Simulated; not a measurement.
Md XXXIII, configuration [Xe] 4f14 5d1.

Method: Dirac Kohn-Sham, exchange-only PBE, spin-unpolarised, spherical densities, finite nucleus; open shells fill j = l - 1/2 first; Fermi nuclear charge, rms radius 5.89 fm (estimated from 0.836 A^(1/3) + 0.57 fm); computed with a radial shooting solver on a logarithmic mesh with Libxc functionals.

Energy parts (eV):
| part | energy |
|---|---|
| total | -962185.62 |
| kinetic | 1251090.57 |
| electron-nucleus | -2482372.22 |
| Hartree | 283442.68 |
| exchange | -14346.66 |

Orbitals (lengths in bohr, moments of r in powers of bohr; r(max) is where P^2 peaks; r(90%) holds 90 % of the orbital's charge):
| orbital | occ. | eigenvalue (eV) | r(90%) | <r> | r(max) | <r^4> |
|---|---|---|---|---|---|---|
| 1s1/2 | 2 | -146740.4 | 0.0221 | 0.01181 | 0.006779 | 1.174e-07 |
| 2s1/2 | 2 | -29215.32 | 0.0776 | 0.04865 | 0.04183 | 0.00001510 |
| 2p1/2 | 2 | -28343.10 | 0.0665 | 0.03876 | 0.02891 | 8.319e-06 |
| 2p3/2 | 4 | -22183.76 | 0.0819 | 0.05030 | 0.03909 | 0.00001879 |
| 3s1/2 | 2 | -8291.801 | 0.189 | 0.1272 | 0.1188 | 0.0005341 |
| 3p1/2 | 2 | -7883.218 | 0.180 | 0.1187 | 0.1091 | 0.0004427 |
| 3p3/2 | 4 | -6425.961 | 0.209 | 0.1392 | 0.1291 | 0.0007972 |
| 3d3/2 | 4 | -5784.666 | 0.186 | 0.1193 | 0.09843 | 0.0004909 |
| 3d5/2 | 6 | -5506.449 | 0.193 | 0.1252 | 0.1036 | 0.0005765 |
| 4s1/2 | 2 | -2892.879 | 0.391 | 0.2729 | 0.2624 | 0.01012 |
| 4p1/2 | 2 | -2701.168 | 0.390 | 0.2693 | 0.2572 | 0.009984 |
| 4p3/2 | 4 | -2297.232 | 0.443 | 0.3073 | 0.2943 | 0.01656 |
| 4d3/2 | 4 | -1995.127 | 0.442 | 0.2996 | 0.2803 | 0.01615 |
| 4d5/2 | 6 | -1922.973 | 0.456 | 0.3102 | 0.2903 | 0.01838 |
| 4f5/2 | 6 | -1526.653 | 0.442 | 0.2899 | 0.2404 | 0.01583 |
| 4f7/2 | 8 | -1506.039 | 0.449 | 0.2948 | 0.2446 | 0.01678 |
| 5s1/2 | 2 | -1317.023 | 0.736 | 0.5270 | 0.5196 | 0.1304 |
| 5p1/2 | 2 | -1232.842 | 0.752 | 0.5355 | 0.5262 | 0.1414 |
| 5p3/2 | 4 | -1106.186 | 0.831 | 0.5940 | 0.5881 | 0.2117 |
| 5d3/2 | 1 | -976.2163 | 0.870 | 0.6144 | 0.6043 | 0.2500 |
| 5d5/2 | 0 | -953.8229 | 0.890 | 0.6296 | 0.6207 | 0.2749 |

The highest occupied level is 5d3/2 at -976.22 eV. Summed over all electrons, <r^2> = 6.845 bohr^2, which gives a Langevin (diamagnetic) susceptibility term of -5.42 x 10^-6 cm^3/mol. The electron density at the nucleus is 1.328e+07 e/bohr^3. The density falls to 0.001 e/bohr^3 at r = 1.37 bohr. For comparison, the ionisation energy in NIST's Atomic Spectra Database is 994 eV (theoretical). In exact Kohn-Sham theory the highest level is minus the ionisation energy, but local and semilocal functionals leave it too shallow, through self-interaction and a potential that decays too fast; potentials with the right tail come closer.

Beside tabulated values, note that spin-unpolarised runs miss the spin-polarisation part of the exchange energy of open shells.

The run behind this took 0.19 s (wall time) on one thread (processor not recorded).
